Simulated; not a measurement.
Ts0.1+, 116.9 electrons, occupied as [Rn] 5f14 6d(up 5, down 4.9) 7s2 7p5 (fractional occupations, a model configuration). All-electron calculation, scalar-relativistic Kohn-Sham, r2SCAN, spin-polarised, spherical densities, finite nucleus; open shells are filled with parallel spins first (spin-orbit coupling, left out, can overturn this in heavy ions); meta-GGA in the generalised Kohn-Sham scheme; Fermi nuclear charge, rms radius 6.13 fm (estimated from 0.836 A^(1/3) + 0.57 fm). Program: a radial shooting solver on a logarithmic mesh with Libxc functionals.

Normalised radial functions P(r) = r R(r), r in bohr:

r	7s up
0.0005044	0.0589
0.0005919	0.0634
0.000689	0.0679
0.0008086	0.0726
0.0009489	0.0772
0.001114	0.0817
0.001307	0.0858
0.001521	0.0893
0.001785	0.0923
0.002095	0.0943
0.002458	0.0950
0.002885	0.0940
0.003359	0.0910
0.003941	0.0854
0.004625	0.0766
0.005428	0.0643
0.006319	0.0490
0.007415	0.0290
0.008702	0.0050
0.01021	-0.0222
0.01198	-0.0514
0.01395	-0.0789
0.01637	-0.1048
0.01921	-0.1234
0.02255	-0.1303
0.02646	-0.1209
0.0308	-0.0937
0.03614	-0.0455
0.04242	0.0189
0.04978	0.0893
0.05841	0.1496
0.068	0.1791
0.0798	0.1637
0.09365	0.0927
0.1099	-0.0227
0.129	-0.1482
0.1501	-0.2302
0.1762	-0.2301
0.2068	-0.1211
0.2426	0.0664
0.2847	0.2509
0.3315	0.3318
0.389	0.2542
0.4565	0.0237
0.5357	-0.2594
0.6286	-0.4533
0.7318	-0.4558
0.8588	-0.2464
1.008	0.1087
1.183	0.4836
1.377	0.7501
1.616	0.8739
1.896	0.8382
2.225	0.6917
2.611	0.4997
3.04	0.3255
3.567	0.1821
4.186	0.0885
4.912	0.0368
5.765	0.0124
6.711	0.0035
7.876	0.0007
9.242	0.0001

7s up: eigenvalue -26.565 eV, 6 radial nodes at r = 0.00897, 0.0406, 0.107, 0.230, 0.463, 0.963 bohr, <r> = 1.88 bohr, 90 % of the charge inside 2.70 bohr.

Time and hardware: the run behind this took 0.31 s on one thread (processor not recorded).
